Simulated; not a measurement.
Problem. The mean radii <r> (bohr) of the occupied orbitals of an atom or ion are listed with their occupations. All-electron calculation, scalar-relativistic Kohn-Sham, BLYP, spin-polarised, spherical densities, point nucleus. Program: a radial shooting solver on a logarithmic mesh with Libxc functionals.

orbital  occ.      <r>
1s up       1  0.01503
1s down     1  0.01503
2s up       1  0.06321
2s down     1  0.06321
2p up       3  0.05800
2p down     3  0.05800
3s up       1   0.1631
3s down     1   0.1631
3p up       3   0.1660
3p down     3   0.1660
3d up       5   0.1506
3d down     5   0.1506
4s up       1   0.3566
4s down     1   0.3565
4p up       3   0.3817
4p down     3   0.3817
4d up       5   0.3988
4d down     5   0.3988
4f up       7   0.4072
4f down     7   0.4072
5s up       1   0.7684
5s down     1   0.7684
5p up       3   0.8706
5p down     3   0.8704
5d up       5    1.077
5d down     5    1.075
6s up       1    1.837
6s down     1    1.833
6p up       3    2.353
6p down     2    2.366
7d up       1    14.13

Name the element and its charge. Open shells, if any, are filled with parallel spins first.

Solution. Z = 86, radon, charge 0: Rn in [Hg] 6p5 7d1. The 1s radius gives Z: for a bare nucleus <r> = (2 gamma + 1)/(2Z) with gamma = sqrt(1 - (Z/c)^2), 0.01487 bohr for Z = 86, and screening makes it slightly larger (0.01503 here). The occupations add up to 86, and the charge is Z minus that.

Cost: the run behind this needed 0.65 s of wall time on one thread (processor not recorded).
